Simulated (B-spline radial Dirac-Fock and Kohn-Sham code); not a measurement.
Subshell photoionisation cross sections of Ds⁵⁺ against photon energy

System: the Ds⁵⁺ ion in the configuration 1s2 2s2 2p6 3s2 3p6 3d10 4s2 4p6 4d10 4f14 5s2 5p6 5d10 5f14 6s2 6p6 6d5 (predicted ground configuration).

These are calculated numbers from a radial finite-basis atomic code; the model is a relativistic central-field model (Hartree-Slater potential of the initial state, Latter tail, multipole expansion of the photon field, Dirac-Fock thresholds). Values are in kb; a dash marks an energy below the computed threshold.

| hν (eV) | 3p3/2 | 5s | 5d3/2 | 5f7/2 | 6s |
| --- | --- | --- | --- | --- | --- |
| 185 | – | – | – | 6370 | – |
| 302 | – | – | – | 90.7 | 44.5 |
| 647 | – | – | 92.2 | 358 | 12.3 |
| 1020 | – | 21.3 | 80.4 | 230 | 6.13 |
| 2120 | – | 7.58 | 35.1 | 52.4 | 2.02 |
| 2700 | – | 5.23 | 23.7 | 28.0 | 1.39 |
| 2980 | – | 4.49 | 19.9 | 21.4 | 1.19 |
| 3010 | – | 4.42 | 19.5 | 20.8 | 1.17 |
| 3060 | – | 4.32 | 19.0 | 19.9 | 1.14 |
| 3160 | – | 4.11 | 17.9 | 18.2 | 1.09 |
| 8220 | 33.1 | 0.903 | 2.28 | 0.851 | 0.224 |
| 10300 | 21.6 | 0.618 | 1.29 | 0.376 | 0.153 |
| 22200 | 3.99 | 0.155 | 0.147 | 0.0186 | 0.0377 |
| 22600 | 3.83 | 0.150 | 0.139 | 0.0173 | 0.0364 |
| 33600 | 1.42 | 0.0694 | 0.0401 | 0.00326 | 0.0168 |
| 34800 | 1.30 | 0.0647 | 0.0358 | 0.00281 | 0.0157 |
| 37300 | 1.09 | 0.0562 | 0.0286 | 0.00209 | 0.0136 |
| 50700 | 0.477 | 0.0300 | 0.0104 | 0.000550 | 0.00725 |
| 71100 | 0.186 | 0.0146 | 0.00328 | 0.000124 | 0.00353 |
| 109000 | 0.0544 | 0.00568 | 0.000748 | 1.90e-05 | 0.00137 |
| 130000 | 0.0325 | 0.00382 | 0.000405 | 8.80e-06 | 0.000924 |

At 130000 eV the multipoles beyond E1 give 37.5 % of 3p3/2, 8.8 % of 5s, 57.2 % of 5d3/2, 76.3 % of 5f7/2, 8.9 % of 6s.

Run: 9.7 s of CPU time on 1 thread of Neoverse-V1 (shared host), peak memory 0.48 GiB.
